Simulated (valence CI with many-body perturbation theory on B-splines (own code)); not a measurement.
Results of a calculation; reference values are marked as such.
# Rg XXXI: what each term of the Hamiltonian does

Method: relativistic CI+MBPT: three valence electrons over a frozen Dirac-Fock core [Xe] 4f14 5d10, a basis of 8 s, 8 p, 9 d, 9 f, 6 g, 3 h, 2 i functions for each j, with the one-electron correlation potential Σ1 (screened to all orders), the two-electron term Σ2, the three-electron term Σ3, Breit, model QED; selected single and double excitations, second order for the rest (own B-spline code, finite nucleus).

No measured spectrum was set against this ion. As an estimate, large intervals hold to a few tenths of a per cent, small ones and those within an open d or f shell to about a per cent. Core correlation moves these levels by up to 11000 cm⁻¹, and in measured spectra 5 to 20 % of such shifts remained as error; rates that hang on mixing are uncertain with them. The start configuration was taken from a lighter ion of the sequence.

Each rung adds one term. CI alone is the Dirac-Coulomb CI over the frozen core; QED comes last and gives the full result, which names the levels. Energies are above (5f5/2^3) J=9/2 on the same rung, in eV.

Levels are named by their leading jj configuration (3d3/2^4 stands for four electrons in 3d with j = 3/2), which in mixed levels can hold well under half, so a name can repeat and another be missing. Letters in brackets count levels of one name in rising energy.

```csv
Level,CI alone
(5f5/2^3) J=3/2,3.281
(5f5/2^3) J=5/2,5.447
(5f5/2^2 5f7/2) J=11/2 [a],7.135
(5f5/2^2 5f7/2) J=9/2 [a],8.984
(5f5/2^2 5f7/2) J=5/2 [a],10.129
(5f5/2^2 5f7/2) J=13/2,10.276
(5f5/2^2 5f7/2) J=3/2 [a],10.084
(5f5/2^2 5f7/2) J=7/2 [a],10.406
(5f5/2^2 5f7/2) J=7/2 [b],11.825
(5f5/2^2 5f7/2) J=15/2,12.173
(5f5/2^2 6s) J=7/2,9.982
(5f5/2^2 5f7/2) J=5/2 [b],12.923
(5f5/2^2 5f7/2) J=1/2,12.902
(5f5/2^2 5f7/2) J=3/2 [b],12.965
(5f5/2^2 5f7/2) J=11/2 [b],13.334
(5f5/2^2 6s) J=9/2,11.027
```

**Question.** What do these energies become with core correlation, Breit and QED?

**Answer.** (5f5/2^3) J=3/2 3.214 (-0.0667); (5f5/2^3) J=5/2 5.322 (-0.1248); (5f5/2^2 5f7/2) J=11/2 [a] 7.222 (+0.0871); (5f5/2^2 5f7/2) J=9/2 [a] 9.039 (+0.0550); (5f5/2^2 5f7/2) J=5/2 [a] 10.129 (+0.0005); (5f5/2^2 5f7/2) J=13/2 10.173 (-0.1030); (5f5/2^2 5f7/2) J=3/2 [a] 10.193 (+0.1094); (5f5/2^2 5f7/2) J=7/2 [a] 10.425 (+0.0190); (5f5/2^2 5f7/2) J=7/2 [b] 11.752 (-0.0736); (5f5/2^2 5f7/2) J=15/2 11.846 (-0.3270); (5f5/2^2 6s) J=7/2 12.263 (+2.281); (5f5/2^2 5f7/2) J=5/2 [b] 12.792 (-0.1309); (5f5/2^2 5f7/2) J=1/2 12.825 (-0.0777); (5f5/2^2 5f7/2) J=3/2 [b] 12.850 (-0.1147); (5f5/2^2 5f7/2) J=11/2 [b] 13.071 (-0.2627); (5f5/2^2 6s) J=9/2 13.431 (+2.404).

**Question.** How does the ionisation energy move along the ladder, and which term matters most?

**Answer.** CI alone 822.84, + Σ1 825.91, + Σ2 828.45, + Σ3 828.43, + Breit 828.27, + QED 828.37 eV. The largest step is Σ1, 3.07 eV.

Timing: the calculation behind this took 2.8 min of wall time on one thread of Arm Neoverse V1. The host was shared, so the time is rough.
